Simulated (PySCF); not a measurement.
These compounds are isomers of formula C4H11NOSi2.

A. `C(/[SiH2]C(NC)=O)=C\[SiH3]`
B. `O=C(C/C=C\[SiH3])N[SiH3]`
C. SMILES C1[SiH2]C(NC(C)=O)[SiH2]1

Spectrum 1. ¹H NMR (500 MHz, computed): δ 7.12 (m, 1H), 6.00 (m, 1H), 5.07 (br s, 1H), 4.45 (s, 3H), 4.25 (d, 3H), 3.21 (d, 2H). ¹³C{¹H} NMR (computed): δ 177.5 (C), 160.4 (CH), 125.6 (CH), 47.6 (CH2).

Spectrum 2. ¹H NMR (500 MHz, computed): δ 5.40 (br, 1H), 4.98 (m, 2H), 4.69 (m, 2H), 3.01 (m, 1H), 1.88 (s, 3H), 0.38 (m, 1H), 0.23 (m, 1H). ¹³C{¹H} NMR (computed): δ 174.0 (C), 36.1 (CH), 24.0 (CH3), 0.3 (CH2).

Spectrum 3. ¹H NMR (500 MHz, computed): δ 7.97 (m, 1H), 6.97 (m, 1H), 5.22 (br s, 1H), 4.37 (d, 2H), 4.18 (d, 3H), 3.17 (s, 3H). ¹³C{¹H} NMR (computed): δ 181.1 (C), 159.5 (CH), 147.8 (CH), 23.9 (CH3).

Method: coordinates at the GFN2-xTB level, PBE0/pcSseg-1 with gauge-including orbitals, in PySCF 2.14 (relativity neglected, fast rotation and ring inversion assumed for equivalent nuclei, no solvent model, one conformer).

δ = σ(ref) − σ, references computed at the same level: ¹H (σref 31.72), ¹³C (σref 186.93) against TMS. Where no couplings were computed, multiplicities follow the n + 1 count of equivalent neighbours, and m marks all less simple cases (inequivalent or close neighbours, rings, F or P nearby). Acid and N–H amide carbonyl carbons lie up to 10 ppm further downfield in solution (hydrogen bonding). Shifts are as computed. Against solution values, carbons near 30 ppm lie about +3 ppm off and those near 130 ppm about +5 ppm. Of 1309 compounds with measured shifts, 239 miss one by over three times the rms of a fit or turn the order of signals round; such compounds aren't used in these exercises. OH and NH positions are gas-phase values without hydrogen bonding to other molecules.

Q: Match each spectrum to its structure.

A: 1–B, 2–C, 3–A.

- Spectrum 1 (B): 4 ¹³C signals; δC 177.5 is an amide carbonyl carbon; δC 160.4 is an alkene CH.
- Spectrum 2 (C): 4 ¹³C signals; δC 174.0 is an amide carbonyl carbon; δC 36.1 is an sp3 CH bonded to N and 2 Si.
- Spectrum 3 (A): 4 ¹³C signals; δC 159.5 is an alkene CH; δC 147.8 is an alkene CH.

Cost: 3 timed runs behind this (PBE0/pcSseg-1 NMR shielding; inputs of 19 atoms) needed 44 to 89 s of wall time each, on one thread of Arm Neoverse N1 or Arm Neoverse V1. The hosts were shared with other jobs.
